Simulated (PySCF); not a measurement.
**Steps of a relaxation of Pr(CN)3**

Pr(CN)3 (singlet in the valence; each metal's 4f electrons, 2 of them, lie in its core potential, out of spins and levels). PySCF 2.14.0, RKS PBE0, Pr lcecp-1-SVP with ECP48, C def2-SVP, N def2-SVP; non-relativistic Hamiltonian with scalar-relativistic core potentials where named; density fitting; no spin-orbit coupling. Origin of the start: template. Columns: position (Å) and force (eV/Å). Energies are counted from the last step; some of the 6 steps are shown. Forces carry noise of the integration grid, about 0.01 to 0.03 eV/Å.

Run from Python with OMP_NUM_THREADS=2. Where DIIS fails, smearing, a level shift and second-order steps follow.
It took 25 s on 2 threads of Intel(R) Xeon(R) 6975P-C (Granite Rapids) (shared host), from the converged density of the start.

```xyz
7
step 0  E = 0.095 eV
Pr    0.0000    0.0000    0.0000     0.00    0.00    0.00
C     2.5222    0.0000    0.0000    -0.37    0.00    0.00
N     3.6922    0.0000    0.0000    -0.38    0.00    0.00
C    -1.2611    2.1843    0.0000     0.18   -0.32    0.00
N    -1.8461    3.1976    0.0000     0.19   -0.33    0.00
C    -1.2611   -2.1843    0.0000     0.18    0.32    0.00
N    -1.8461   -3.1976    0.0000     0.19    0.33    0.00
```

```xyz
7
step 2  E = 0.007 eV
Pr    0.0000    0.0000    0.0000     0.00    0.00    0.00
C     2.4317    0.0000    0.0000     0.75    0.00    0.00
N     3.6040    0.0000    0.0000    -0.63    0.00    0.00
C    -1.2158    2.1059    0.0000    -0.38    0.65    0.00
N    -1.8020    3.1212    0.0000     0.31   -0.54    0.00
C    -1.2158   -2.1059    0.0000    -0.38   -0.65    0.00
N    -1.8020   -3.1212    0.0000     0.31    0.54    0.00
```

```xyz
7
step 3  E = 0.000 eV
Pr    0.0000    0.0000    0.0000     0.00    0.00    0.00
C     2.4419    0.0000    0.0000    -0.17    0.00    0.00
N     3.6074    0.0000    0.0000     0.18    0.00    0.00
C    -1.2209    2.1147    0.0000     0.08   -0.14    0.00
N    -1.8037    3.1241    0.0000    -0.09    0.15    0.00
C    -1.2209   -2.1147    0.0000     0.08    0.14    0.00
N    -1.8037   -3.1241    0.0000    -0.09   -0.15    0.00
```

Question: Where does the relaxation end?

Answer: It converges at step 5 in D3h:
```xyz
7
step 5  E = 0
Pr    0.0000    0.0000    0.0000
C     2.4430    0.0000    0.0000
N     3.6100    0.0000    0.0000
C    -1.2215    2.1157    0.0000
N    -1.8050    3.1264    0.0000
C    -1.2215   -2.1157    0.0000
N    -1.8050   -3.1264    0.0000
```

Question: How did the contacts change?

Answer: 
| contact | start (Å) | end (Å) |
| --- | --- | --- |
| Pr1–C2 (CN) | 2.522 | 2.443 |
| Pr1–C4 (CN) | 2.522 | 2.443 |
| Pr1–C6 (CN) | 2.522 | 2.443 |


A frequency check found unstable modes (1, the lowest at -32 cm⁻¹), so the relaxed geometry is a saddle point, or these are noise. An lcecp potential fixes the number of 4f electrons, so in runs with it no electron can move into or out of that shell.
